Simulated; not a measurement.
Reactions of C3H9AlS (`C[CH](C)[AlH][SH]`).

Computed with an electronic-structure code on PBE0-D4/def2-TZVP structures; ΔE is electronic, products minus reactants. CBS: MP2 limit from def2 TZ/QZ plus the TZ coupled-cluster correction, frozen cores. This one scheme is used for every species. DFT in def2-TZVPP. def2 core potentials past Kr. For Sn outer-core shells are correlated without core-valence functions, which leaves a few kJ/mol of doubt a bond. Each species was taken in one conformer, which may not be the lowest.

```json
{"reaction": "`C[CH](C)[AlH][SH]` + `[SiH3]S` → `[SiH3][S][AlH][SH]` + `CCC`", "RPA@PBE/def2-TZVPP (kJ/mol)": "-135", "CCSD/CBS(def2) (kJ/mol)": "-144", "ωB97X-V (kJ/mol)": "-141", "PBE-D4 (kJ/mol)": "-139"}
{"reaction": "`C[CH](C)[AlH][SH]` + `BNC(C)C` → `BN(C(C)C)C(C)C` + `[AlH2][SH]`", "RPA@PBE/def2-TZVPP (kJ/mol)": "30", "CCSD/CBS(def2) (kJ/mol)": "42", "ωB97X-V (kJ/mol)": "37", "PBE-D4 (kJ/mol)": "46"}
{"reaction": "`C[CH](C)[AlH][SH]` + `[OH][SnH]([Cl])[Cl]` → `C[O][SnH]([Cl])[Cl]` + `C[CH2][AlH][SH]`", "RPA@PBE/def2-TZVPP (kJ/mol)": "41", "CCSD/CBS(def2) (kJ/mol)": "45", "ωB97X-V (kJ/mol)": "42", "PBE-D4 (kJ/mol)": "44"}
{"reaction": "`C[CH](C)[AlH][SH]` + H₂O → `C[CH](C)[AlH][OH]` + H₂S", "RPA@PBE/def2-TZVPP (kJ/mol)": "-23", "CCSD/CBS(def2) (kJ/mol)": "-18", "ωB97X-V (kJ/mol)": "-20", "PBE-D4 (kJ/mol)": "-11"}
```

Task: Give the CCSD(T)/CBS values in the same order. (An estimate is asked.)

Result: Computed: -144, 39, 46, -15 kJ/mol.

Largest T1 diagnostic: 0.013, for `C[O][SnH]([Cl])[Cl]`.

Wall times of runs on species here (3 to 24 atoms): PBE-D4/def2-TZVPP single point (13 runs), 0.2 to 7 s each on 2 to 4 threads, plus one NVIDIA H100 GPU for one of the runs; PBE0-D4/def2-TZVP vibrational analysis (11 runs), 0.8 s to 6.4 min each on 2 to 4 threads. They ran on various AMD EPYC and Arm Neoverse processors (where recorded). Some hosts and some GPUs were shared with other jobs. The program was a development build.
